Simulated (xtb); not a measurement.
HSSi (SMILES [Si]=[SH+]), charge +1, singlet, at a GFN2-xTB geometry; GFN2-xTB in xtb.

A correct input:

Input for xtb:
```
$ xtb mol.xyz --gfn 2 --chrg 1 --uhf 0 --json

# file mol.xyz
3

Si     1.02786580    -0.53374027    -0.01003020
S     -0.79987047     0.50345971     0.01180767
H     -1.59219374    -0.58299159    -0.04849990
```

It converges to -5.00585 Eh.

Edit:
```diff
-$ xtb mol.xyz --gfn 2 --chrg 1 --uhf 0 --json
+$ xtb mol.xyz --gfn 3 --chrg 1 --uhf 0 --json
```

Q: What does the program do after this edit?

A: --gfn 3 names no method. The program accepts it and gives the same energy as the correct input, -5.00585 Eh, so here the slip does no harm.

Edit:
```diff
 # file mol.xyz
-3
+4
```

Q: What does the program do after this edit?

A: The first line of the XYZ file counts one atom too many. The program stops before any SCF cycle: `-1- Error: Atom number missmatch in xyz file`.

Edit:
```diff
-$ xtb mol.xyz --gfn 2 --chrg 1 --uhf 0 --json
+$ xtb mol.xyz --gfn 2 --chrg 1 --uhf 1 --json
```

Q: What happens when this is run?

A: --uhf was given the multiplicity, not the number of unpaired electrons. The program accepts it and gives the same energy as the correct input, -5.00585 Eh, so here the slip does no harm.

Edit:
```diff
-Si     1.02786580    -0.53374027    -0.01003020
+Sl    1.02786580   -0.53374027   -0.01003020
```

Q: What does the program do after this edit?

A: The element symbol of atom 1 was typed as Sl. The program stops before any SCF cycle: `-1- Error: Cannot map symbol to atomic number`.
